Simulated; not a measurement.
Task: Species: the curium ion Cm55+. Configuration: [Kr] 4d5. Calculated with a radial shooting solver on a logarithmic mesh with Libxc functionals: scalar-relativistic Kohn-Sham, exchange-only LDA, spin-polarised, spherical densities, point nucleus; open shells are filled with parallel spins first (spin-orbit coupling, left out, can overturn this in heavy ions). Some entries of the table are withheld. Estimate them.

| orbital | occ. | eigenvalue (eV) | <r^2> (bohr^2) | r(max) (bohr) |
|---|---|---|---|---|
| 1s up | 1 | -131848.7 | 0.0002311 | 0.007493 |
| 1s down | 1 | -131848.3 | 0.0002311 | 0.007493 |
| 2s up | 1 | -27459.69 | 0.003431 | 0.04514 |
| 2s down | 1 | -27451.80 | 0.003430 | 0.04513 |
| 2p up | 3 | -22976.69 | 0.003146 | 0.03910 |
| 2p down | 3 | -22969.63 | 0.003145 | 0.03909 |
| 3s up | 1 | -9144.856 | 0.02160 | 0.1276 |
| 3s down | 1 | -9139.316 | 0.02158 | 0.1276 |
| 3p up | 3 | -7904.899 | 0.02339 | 0.1313 |
| 3p down | 3 | -7898.895 | 0.02336 | 0.1313 |
| 3d up | 5 | (1) | 0.01936 | 0.1072 |
| 3d down | 5 | (2) | 0.01934 | 0.1072 |
| 4s up | 1 | -4201.467 | 0.08653 | 0.2724 |
| 4s down | 1 | -4182.535 | 0.08656 | 0.2723 |
| 4p up | 3 | (3) | 0.09708 | 0.2885 |
| 4p down | 3 | (4) | 0.09720 | 0.2884 |
| 4d up | 5 | -3365.969 | (5) | 0.2836 |
| 4d down | 0 | -3347.229 | (6) | 0.2835 |

Result: 
(1) 3d up eigenvalue (eV): -6932.216
(2) 3d down eigenvalue (eV): -6924.684
(3) 4p up eigenvalue (eV): -3751.370
(4) 4p down eigenvalue (eV): -3732.739
(5) 4d up <r^2> (bohr^2): 0.09691
(6) 4d down <r^2> (bohr^2): 0.09706

The run behind this took 0.25 s (wall time) on one thread (processor not recorded).
